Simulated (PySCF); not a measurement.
PySCF job for Si(OSiH3)(F)3 (F3H3OSi2), SMILES F[Si](F)(F)O[SiH3], PBE0/def2-TZVP. Coordinates come from a B3LYP-D3(BJ)/def2-SVP optimisation. One conformer was computed; it need not be the lowest.

```python
import numpy as np
from pyscf import gto, scf, dft, lo
from pyscf.data import radii
from pyscf.prop.polarizability import rks as pol

mol = gto.M(
    atom='''
    F     1.47389915    0.26701029   -1.29133879
    Si    0.77264676    0.20006079    0.14426082
    F     1.70448767   -0.66865315    1.10721434
    F     0.71539261    1.68894232    0.72504600
    O    -0.69274314   -0.44697441    0.04919799
    Si   -2.29157456   -0.62629297   -0.40594432
    H    -2.36238630   -0.76284259   -1.88513050
    H    -3.05858176    0.56938311    0.03428178
    H    -2.81611281   -1.84918960    0.25253998
    ''',
    basis='def2-TZVP',
    charge=0,
    spin=0,
    max_memory=1600,
    verbose=4,
)
mf = dft.RKS(mol, xc='pbe0').density_fit(auxbasis='def2-universal-jkfit')
mf.grids.level = 3
mf.conv_tol = 1e-10
mf.max_cycle = 100
mf.kernel()
mf.analyze()

# [left out here: the lines that compute and print the populations, bond orders and multipoles]
```

Program output:

```
PySCF version 2.14.0

[INPUT] verbose = 4
[INPUT] num. atoms = 9
[INPUT] num. electrons = 66
[INPUT] charge = 0
[INPUT] spin (= nelec alpha-beta = 2S) = 0
[INPUT] symmetry False subgroup None
[INPUT] Mole.unit = angstrom
[INPUT] Symbol           X                Y                Z      unit          X                Y                Z       unit  Magmom
[INPUT]  1 F      1.473899150000   0.267010290000  -1.291338790000 AA    2.785265728729   0.504576320541  -2.440276647127 Bohr   0.0
[INPUT]  2 Si     0.772646760000   0.200060790000   0.144260820000 AA    1.460090767433   0.378060101364   0.272613440305 Bohr   0.0
[INPUT]  3 F      1.704487670000  -0.668653150000   1.107214340000 AA    3.221014878998  -1.263571325828   2.092331863791 Bohr   0.0
[INPUT]  4 F      0.715392610000   1.688942320000   0.725046000000 AA    1.351896104438   3.191638424988   1.370138367711 Bohr   0.0
[INPUT]  5 O     -0.692743140000  -0.446974410000   0.049197990000 AA   -1.309094809271  -0.844659219589   0.092970726979 Bohr   0.0
[INPUT]  6 Si    -2.291574560000  -0.626292970000  -0.405944320000 AA   -4.330448312421  -1.183522187040  -0.767123586623 Bohr   0.0
[INPUT]  7 H     -2.362386300000  -0.762842590000  -1.885130500000 AA   -4.464263107425  -1.441563571254  -3.562380354064 Bohr   0.0
[INPUT]  8 H     -3.058581760000   0.569383110000   0.034281780000 AA   -5.779881855990   1.075978137853   0.064783175263 Bohr   0.0
[INPUT]  9 H     -2.816112810000  -1.849189600000   0.252539980000 AA   -5.321681946779  -3.494461896394   0.477231397703 Bohr   0.0

nuclear repulsion = 407.38339614679
number of shells = 82
number of NR pGTOs = 334
number of NR cGTOs = 216
basis = def2-TZVP
ecp = {}


[settings echo left out]
init E= -955.772040172632
  HOMO = -0.363742231156733  LUMO = -0.0657825281535196  gap/eV = 8.10790
cycle= 1 E= -955.247639507442  delta_E= 0.524  |g|= 1.07  |ddm|= 2.61
  HOMO = -0.268460804885689  LUMO = -0.0102807401937826  gap/eV = 7.02544
[...]
MO #173 energy= 6.71073092512485   occ= 0
MO #174 energy= 6.82017825069813   occ= 0
MO #175 energy= 6.84950891430898   occ= 0
MO #176 energy= 6.8495269282955    occ= 0
MO #177 energy= 6.85693174042234   occ= 0
MO #178 energy= 6.85695736095375   occ= 0
MO #179 energy= 6.85721210496642   occ= 0
MO #180 energy= 6.86258326410794   occ= 0
MO #181 energy= 6.8641365934535    occ= 0
MO #182 energy= 6.87387708272869   occ= 0
MO #183 energy= 6.89295979361472   occ= 0
MO #184 energy= 6.89337352869651   occ= 0
MO #185 energy= 6.90105388652974   occ= 0
MO #186 energy= 6.91883610660132   occ= 0
MO #187 energy= 6.92712232391345   occ= 0
MO #188 energy= 6.92869649334536   occ= 0
MO #189 energy= 6.96068585352968   occ= 0
MO #190 energy= 6.97348065875125   occ= 0
MO #191 energy= 6.97390896204887   occ= 0
MO #192 energy= 7.05993486259655   occ= 0
MO #193 energy= 7.26714526747902   occ= 0
MO #194 energy= 7.28107882138324   occ= 0
MO #195 energy= 7.29564516722591   occ= 0
MO #196 energy= 8.26084441418255   occ= 0
MO #197 energy= 8.29344359524766   occ= 0
MO #198 energy= 8.29358749696242   occ= 0
MO #199 energy= 8.35746688770709   occ= 0
MO #200 energy= 8.35939185807089   occ= 0
MO #201 energy= 8.40060627519165   occ= 0
MO #202 energy= 8.61330442686658   occ= 0
MO #203 energy= 8.6146210553243    occ= 0
MO #204 energy= 8.61788487086211   occ= 0
MO #205 energy= 8.62466035003295   occ= 0
MO #206 energy= 8.66955161668086   occ= 0
MO #207 energy= 8.67001353382574   occ= 0
MO #208 energy= 8.67602981859592   occ= 0
MO #209 energy= 8.86036674919339   occ= 0
MO #210 energy= 8.86275067399693   occ= 0
MO #211 energy= 11.1122798863964   occ= 0
MO #212 energy= 11.8172013424832   occ= 0
MO #213 energy= 43.70645627017     occ= 0
MO #214 energy= 56.9440217715967   occ= 0
MO #215 energy= 57.0226170933688   occ= 0
MO #216 energy= 57.0271646747642   occ= 0
 ** Mulliken pop on meta-lowdin orthogonal AOs  **
 ** Mulliken pop  **
pop of  0 F 1s            1.99997
pop of  0 F 2s            1.84118
pop of  0 F 3s            0.00247
pop of  0 F 4s            0.00051
pop of  0 F 5s            0.00007
pop of  0 F 2px           1.89518
pop of  0 F 2py           1.92065
pop of  0 F 2pz           1.80868
pop of  0 F 3px           0.00124
pop of  0 F 3py           0.00130
pop of  0 F 3pz           0.00044
pop of  0 F 4px           0.00067
pop of  0 F 4py           0.00038
pop of  0 F 4pz           0.00158
pop of  0 F 3dxy          0.00049
pop of  0 F 3dyz          0.00185
pop of  0 F 3dz^2         0.00378
pop of  0 F 3dxz          0.00334
pop of  0 F 3dx2-y2       0.00054
pop of  0 F 4dxy          0.00009
pop of  0 F 4dyz          0.00031
pop of  0 F 4dz^2         0.00067
pop of  0 F 4dxz          0.00060
pop of  0 F 4dx2-y2       0.00010
pop of  0 F 4f-3          0.00000
pop of  0 F 4f-2          0.00003
pop of  0 F 4f-1          0.00005
pop of  0 F 4f+0          0.00009
pop of  0 F 4f+1          0.00014
pop of  0 F 4f+2          0.00004
pop of  0 F 4f+3          0.00000
pop of  1 Si 1s           1.99999
pop of  1 Si 2s           1.99967
pop of  1 Si 3s           0.61783
pop of  1 Si 4s           0.01235
pop of  1 Si 5s           0.00078
pop of  1 Si 2px          1.99991
pop of  1 Si 2py          1.99991
pop of  1 Si 2pz          1.99991
pop of  1 Si 3px          0.48090
pop of  1 Si 3py          0.45600
pop of  1 Si 3pz          0.45186
pop of  1 Si 4px          0.01120
pop of  1 Si 4py          0.01460
pop of  1 Si 4pz          0.01499
pop of  1 Si 5px          0.00323
pop of  1 Si 5py          0.00305
pop of  1 Si 5pz          0.00292
pop of  1 Si 6px          0.00028
pop of  1 Si 6py          0.00022
pop of  1 Si 6pz          0.00021
pop of  1 Si 3dxy         0.01466
pop of  1 Si 3dyz         0.01503
pop of  1 Si 3dz^2        0.01437
pop of  1 Si 3dxz         0.01521
pop of  1 Si 3dx2-y2      0.01455
pop of  1 Si 4dxy         0.00506
pop of  1 Si 4dyz         0.00523
pop of  1 Si 4dz^2        0.00517
pop of  1 Si 4dxz         0.00587
pop of  1 Si 4dx2-y2      0.00562
pop of  1 Si 4f-3         0.00085
pop of  1 Si 4f-2         0.00105
pop of  1 Si 4f-1         0.00204
pop of  1 Si 4f+0         0.00149
pop of  1 Si 4f+1         0.00091
pop of  1 Si 4f+2         0.00170
pop of  1 Si 4f+3         0.00196
pop of  2 F 1s            1.99997
pop of  2 F 2s            1.83986
pop of  2 F 3s            0.00232
pop of  2 F 4s            0.00052
pop of  2 F 5s            0.00007
pop of  2 F 2px           1.87395
pop of  2 F 2py           1.87932
pop of  2 F 2pz           1.86945
pop of  2 F 3px           0.00109
pop of  2 F 3py           0.00100
pop of  2 F 3pz           0.00093
pop of  2 F 4px           0.00088
pop of  2 F 4py           0.00081
pop of  2 F 4pz           0.00091
pop of  2 F 3dxy          0.00221
pop of  2 F 3dyz          0.00229
pop of  2 F 3dz^2         0.00164
pop of  2 F 3dxz          0.00252
pop of  2 F 3dx2-y2       0.00147
pop of  2 F 4dxy          0.00040
pop of  2 F 4dyz          0.00041
pop of  2 F 4dz^2         0.00028
pop of  2 F 4dxz          0.00045
pop of  2 F 4dx2-y2       0.00025
pop of  2 F 4f-3          0.00004
pop of  2 F 4f-2          0.00011
pop of  2 F 4f-1          0.00004
pop of  2 F 4f+0          0.00004
pop of  2 F 4f+1          0.00005
pop of  2 F 4f+2          0.00004
pop of  2 F 4f+3          0.00004
pop of  3 F 1s            1.99997
pop of  3 F 2s            1.84121
pop of  3 F 3s            0.00247
pop of  3 F 4s            0.00051
pop of  3 F 5s            0.00007
pop of  3 F 2px           1.92184
pop of  3 F 2py           1.80032
pop of  3 F 2pz           1.90243
pop of  3 F 3px           0.00136
pop of  3 F 3py           0.00041
pop of  3 F 3pz           0.00121
pop of  3 F 4px           0.00038
pop of  3 F 4py           0.00168
pop of  3 F 4pz           0.00057
pop of  3 F 3dxy          0.00197
pop of  3 F 3dyz          0.00309
pop of  3 F 3dz^2         0.00130
pop of  3 F 3dxz          0.00033
pop of  3 F 3dx2-y2       0.00331
pop of  3 F 4dxy          0.00033
pop of  3 F 4dyz          0.00054
pop of  3 F 4dz^2         0.00023
pop of  3 F 4dxz          0.00006
pop of  3 F 4dx2-y2       0.00060
pop of  3 F 4f-3          0.00009
pop of  3 F 4f-2          0.00002
pop of  3 F 4f-1          0.00006
pop of  3 F 4f+0          0.00004
pop of  3 F 4f+1          0.00000
pop of  3 F 4f+2          0.00009
pop of  3 F 4f+3          0.00006
pop of  4 O 1s            1.99996
pop of  4 O 2s            1.59533
pop of  4 O 3s            0.00160
pop of  4 O 4s            0.00118
pop of  4 O 5s            0.00013
pop of  4 O 2px           1.57718
pop of  4 O 2py           1.80926
pop of  4 O 2pz           1.82203
pop of  4 O 3px           0.00129
pop of  4 O 3py           0.00455
pop of  4 O 3pz           0.00487
pop of  4 O 4px           0.00381
pop of  4 O 4py           0.00132
pop of  4 O 4pz           0.00110
pop of  4 O 3dxy          0.00147
pop of  4 O 3dyz          0.00064
pop of  4 O 3dz^2         0.00109
pop of  4 O 3dxz          0.00073
pop of  4 O 3dx2-y2       0.00214
pop of  4 O 4dxy          0.00021
pop of  4 O 4dyz          0.00013
pop of  4 O 4dz^2         0.00016
pop of  4 O 4dxz          0.00018
pop of  4 O 4dx2-y2       0.00034
pop of  4 O 4f-3          0.00058
pop of  4 O 4f-2          0.00014
pop of  4 O 4f-1          0.00006
pop of  4 O 4f+0          0.00022
pop of  4 O 4f+1          0.00038
pop of  4 O 4f+2          0.00030
pop of  4 O 4f+3          0.00056
pop of  5 Si 1s           1.99999
pop of  5 Si 2s           1.99971
pop of  5 Si 3s           1.03505
pop of  5 Si 4s           0.00470
pop of  5 Si 5s           0.00025
pop of  5 Si 2px          1.99988
pop of  5 Si 2py          1.99989
pop of  5 Si 2pz          1.99989
pop of  5 Si 3px          0.46242
pop of  5 Si 3py          0.83697
pop of  5 Si 3pz          0.81082
pop of  5 Si 4px          0.00895
pop of  5 Si 4py          0.01228
pop of  5 Si 4pz          0.01242
pop of  5 Si 5px          0.00176
pop of  5 Si 5py          0.00038
pop of  5 Si 5pz          0.00049
pop of  5 Si 6px          0.00013
pop of  5 Si 6py          0.00004
pop of  5 Si 6pz          0.00004
pop of  5 Si 3dxy         0.01356
pop of  5 Si 3dyz         0.00461
pop of  5 Si 3dz^2        0.01095
pop of  5 Si 3dxz         0.00818
pop of  5 Si 3dx2-y2      0.00701
pop of  5 Si 4dxy         0.00216
pop of  5 Si 4dyz         0.00095
pop of  5 Si 4dz^2        0.00239
pop of  5 Si 4dxz         0.00111
pop of  5 Si 4dx2-y2      0.00148
pop of  5 Si 4f-3         0.00029
pop of  5 Si 4f-2         0.00011
pop of  5 Si 4f-1         0.00013
pop of  5 Si 4f+0         0.00098
pop of  5 Si 4f+1         0.00020
pop of  5 Si 4f+2         0.00006
pop of  5 Si 4f+3         0.00082
pop of  6 H 1s            1.08817
pop of  6 H 2s            0.00409
pop of  6 H 3s            0.00083
pop of  6 H 2px           0.00015
pop of  6 H 2py           0.00007
pop of  6 H 2pz           0.00455
pop of  7 H 1s            1.08819
pop of  7 H 2s            0.00409
pop of  7 H 3s            0.00083
pop of  7 H 2px           0.00114
pop of  7 H 2py           0.00313
pop of  7 H 2pz           0.00050
pop of  8 H 1s            1.08365
pop of  8 H 2s            0.00426
pop of  8 H 3s            0.00072
pop of  8 H 2px           0.00055
pop of  8 H 2py           0.00317
pop of  8 H 2pz           0.00103
 [note: PySCF takes these on meta-Lowdin orbitals]
 ** Mulliken atomic charges  **
charge of    0F =     -0.48645
charge of    1Si =      1.81941
charge of    2F =     -0.48336
charge of    3F =     -0.48653
charge of    4O =     -0.83293
charge of    5Si =      0.75896
charge of    6H =     -0.09785
charge of    7H =     -0.09787
charge of    8H =     -0.09338
Dipole moment(X, Y, Z, Debye): -2.17771, -0.57958, -0.39592
Mulliken charges [-0.2908  0.9371 -0.2859 -0.291  -0.3223  0.292  -0.0132 -0.0131 -0.0129] spin [0. 0. 0. 0. 0. 0. 0. 0. 0.]
lowdin charges [ 0.0374 -0.2425  0.0416  0.0373  0.0361  0.2011 -0.0373 -0.0372 -0.0366] spin [0. 0. 0. 0. 0. 0. 0. 0. 0.]
meta_lowdin charges [-0.4864  1.8194 -0.4834 -0.4865 -0.8329  0.759  -0.0978 -0.0979 -0.0934] spin [0. 0. 0. 0. 0. 0. 0. 0. 0.]
IAO charges [-0.5223  1.9572 -0.5198 -0.5223 -0.8879  0.8914 -0.1338 -0.1338 -0.1288] spin [0. 0. 0. 0. 0. 0. 0. 0. 0.]
bond order F1-Si2: Mayer 1.155, Wiberg (Lowdin) 1.724
bond order Si2-F3: Mayer 1.169, Wiberg (Lowdin) 1.729
bond order Si2-F4: Mayer 1.155, Wiberg (Lowdin) 1.723
bond order Si2-O5: Mayer 1.257, Wiberg (Lowdin) 1.665
bond order Si2-Si6: Mayer 0.065, Wiberg (Lowdin) 0.185
bond order O5-Si6: Mayer 1.072, Wiberg (Lowdin) 1.506
bond order Si6-H7: Mayer 0.948, Wiberg (Lowdin) 0.969
bond order Si6-H8: Mayer 0.948, Wiberg (Lowdin) 0.969
bond order Si6-H9: Mayer 0.950, Wiberg (Lowdin) 0.970
dipole / D [-2.1777 -0.5796 -0.3959] traceless quadrupole (Buckingham) / D A [[ 3.3073  1.386   0.9447]
 [ 1.386  -1.5695  0.2821]
 [ 0.9447  0.2821 -1.7377]]
ESP charges [-0.294   1.0657 -0.2929 -0.2943 -0.3976  0.3595 -0.0515 -0.0511 -0.0439]
Isotropic polarizability 47.7636016829
Polarizability anisotropy 6.54476990187
 [note: both in bohr^3; PySCF takes this anisotropy from the diagonal elements alone, in the input axes. The off-diagonal elements (xy 2.12, xz 1.07, yz 0.37) are left out, so the rotation-invariant anisotropy is larger]
```

The run converged.
